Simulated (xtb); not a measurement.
C₄H₅O₃, doublet, geometry from GFN2-xTB, atoms displaced at random by about 0.06 Å a coordinate; xtb with GFN2-xTB.

Starting point, a job that works:

The xtb input:
```
$ xtb mol.xyz --gfn 2 --chrg 0 --uhf 1 --ohess --json

# file mol.xyz
12

C     -2.09668984     0.69445386     0.05243093
C     -1.00702747     0.11126774    -0.60352688
C     -0.63736585    -1.28731709     0.12290905
O      0.62963644    -1.01393576     0.38312245
C      1.10311007     0.10480674     0.15706557
O      2.10336901     0.62711853     0.40155514
O      0.14244826     0.88602629    -0.46149397
H     -1.91928432     1.34446315     1.00355220
H     -3.11197679     0.57264048    -0.19734251
H     -1.29938776    -0.16638590    -1.61571591
H     -1.26510968    -1.62210418     0.95666493
H     -0.71239276    -2.15296420    -0.63218167
```

It converges to -23.25498 Eh.

Edit:
```diff
-$ xtb mol.xyz --gfn 2 --chrg 0 --uhf 1 --ohess --json
+$ xtb mol.xyz --gfn 3 --chrg 0 --uhf 1 --ohess --json
```

Question: What does the program do after this edit?

Answer: --gfn 3 names no method. The program accepts it and gives the same energy as the correct input, -23.25498 Eh, so here the slip does no harm.

Edit:
```diff
-$ xtb mol.xyz --gfn 2 --chrg 0 --uhf 1 --ohess --json
+$ xtb mol.xyz --gfn 2 --chrg 0 --uhf 1 --ohess --gnf2 --json
```

Question: Predict the outcome of the edited job.

Answer: An option is misspelt. The program ignores the option; the run is otherwise unchanged.

Edit:
```diff
-$ xtb mol.xyz --gfn 2 --chrg 0 --uhf 1 --ohess --json
+$ xtb mol.xyz --gfn 2 --chrg 0 --uhf 1 --ohess --alpb wtaer --json
```

Question: Predict the outcome of the edited job.

Answer: The solvent name is misspelt. The program stops before any SCF cycle: `-1- solv_model_loadInternalParam: solvent: 'wtaer' is not parametrized`.
